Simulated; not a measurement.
GaCl2(CN) (GaCNCl2). Total charge 0; triplet. Geometry PBE-D4/def2-SVP, that of the neutral singlet; atoms count from 1.

```xyz
5

Ga    0.423   -0.294    0.261
Cl    0.209   -2.385    0.620
Cl    2.203    0.710    0.871
C    -0.987    0.686   -0.611
N    -1.848    1.283   -1.141
```

At PBE0-D4/def2-TZVP a singlet of charge 0 lies 5.23 eV below the triplet at the same geometry.

Q: Estimate the Mulliken populations from the PBE0/def2-TZVP orbitals of the program.

A: 
| atom | charge (e) | spin (α − β) |
| --- | --- | --- |
| Ga1 | 0.50 | 0.29 |
| Cl2 | -0.23 | 0.02 |
| Cl3 | -0.23 | 0.02 |
| C4 | -0.06 | 0.77 |
| N5 | 0.02 | 0.90 |
Mulliken values and Mayer orders depend strongly on the basis.

Q: Where does the spin sit?

A: Summed by element: Ga 0.29, Cl 0.04, C 0.77, N 0.90, of 2 unpaired in all. Largest on single atoms: N5 0.90, C4 0.77, Ga1 0.29.

Q: And the Mayer bond orders between bonded heavy atoms (over 0.3)?

A: Ga1–Cl2 1.13 (2.13 Å); Ga1–Cl3 1.13 (2.13 Å); Ga1–C4 1.18 (1.93 Å); C4–N5 2.00 (1.17 Å).
